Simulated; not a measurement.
Values are calculated unless marked as measured or tabulated.
Problem. Successive ionisation energies (eV) of one element, from differences of total energies of ions in their ground configurations, starting at charge 88: 12732.6, 12897.5, 13239.1, 13411.7, 30961, 31398, 31825, 32405, 32851, 33287, 33889, 34299, 139805, 141536. Code: a radial shooting solver on a logarithmic mesh with Libxc functionals. Model: non-relativistic Kohn-Sham, PBE, spin-polarised, spherical densities, point nucleus; open shells are filled with parallel spins first (spin-orbit coupling, left out, can overturn this in heavy ions); relativity is left out, which matters for an element this heavy. Which element is it?

Solution. Nobelium (Z = 102). The first species listed is No88+ in [Ne] 3s2 3p2, the last No101+ in 1s1.

Time and hardware: 14 timed runs behind this needed 0.02 to 0.08 s of wall time each (median 0.05 s), on one thread (processor not recorded).
